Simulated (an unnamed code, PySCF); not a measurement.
C₄H₉B, singlet, geometry from GFN2-xTB. Base run: CASSCF(6,6)/6-31G run with PySCF.

Here is a job for PySCF.
```python
from pyscf import gto, scf, mcscf
import numpy

mol = gto.Mole()
mol.atom = '''
    B     0.272012    0.318450    0.184308
    C     1.393882    1.384729   -0.124444
    H     2.356963    0.963464    0.168963
    H     1.280577    2.314175    0.428840
    H     1.478564    1.626050   -1.182332
    C    -0.530234    0.385475    1.541338
    H    -0.874847   -0.582227    1.897643
    H    -1.420741    0.996678    1.386962
    H     0.030591    0.860766    2.343148
    C    -0.018588   -0.783737   -0.875652
    C    -1.128579   -1.515814   -0.937819
    H     0.719340   -0.949126   -1.655924
    H    -1.308581   -2.244748   -1.714282
    H    -1.920810   -1.401195   -0.215095
'''
mol.basis = '6-31g'
mol.charge = 0
mol.spin = 0
mol.verbose = 4
mol.build()

mf = scf.RHF(mol)
mf.kernel()
mc = mcscf.CASSCF(mf, 6, 6)
mc.fix_spin_(ss=0.0)
mc.kernel()
occ = numpy.linalg.eigvalsh(mc.fcisolver.make_rdm1(mc.ci, mc.ncas, mc.nelecas))[::-1]
ss = mc.fcisolver.spin_square(mc.ci, mc.ncas, mc.nelecas)[0]
print('natural occupations', occ.round(4), ' <S^2>', round(ss, 4))
```

Programs used: unnamed code, PySCF; a row that names a program was run with it.

Variants of this job, named by their change:

```csv
change,ΔE vs base (mEh),natural occupations,<S^2> of the state
base,0.000,1.99 1.98 1.93 0.07 0.02 0.01,0.00
"active space = 6 electrons, 7 orbitals",-7.649,1.98 1.98 1.92 0.08 0.02 0.02 0.01,0.00
conv_tol = 1e-5,0.000,1.99 1.98 1.93 0.07 0.02 0.01,0.00
start = MP2 natural orbitals,4.687,1.99 1.98 1.92 0.08 0.02 0.01,0.00
"active space = 10 electrons, 8 orbitals",-2.733,2.00 2.00 1.99 1.98 1.93 0.08 0.02 0.01,0.00
solver = newton,0.000,1.99 1.98 1.93 0.07 0.02 0.01,0.00
"active space = 2 electrons, 2 orbitals",41.617,1.91 0.09,0.00
state_average = 2 states,25.182,-,-
orbitals = fixed (CASCI); correction = SC-NEVPT2,-343.8,2.00 2.00 1.93 0.07 0.00 0.00,0.00
correction = SC-NEVPT2,-341.5,1.99 1.98 1.93 0.07 0.02 0.01,0.00
code = unnamed,-3.316,-,-
```

Active orbitals are taken around the Fermi level unless the row says otherwise; CASSCF can end in different local minima, and two programs can end on different orbitals. State-averaged rows give the lowest state.
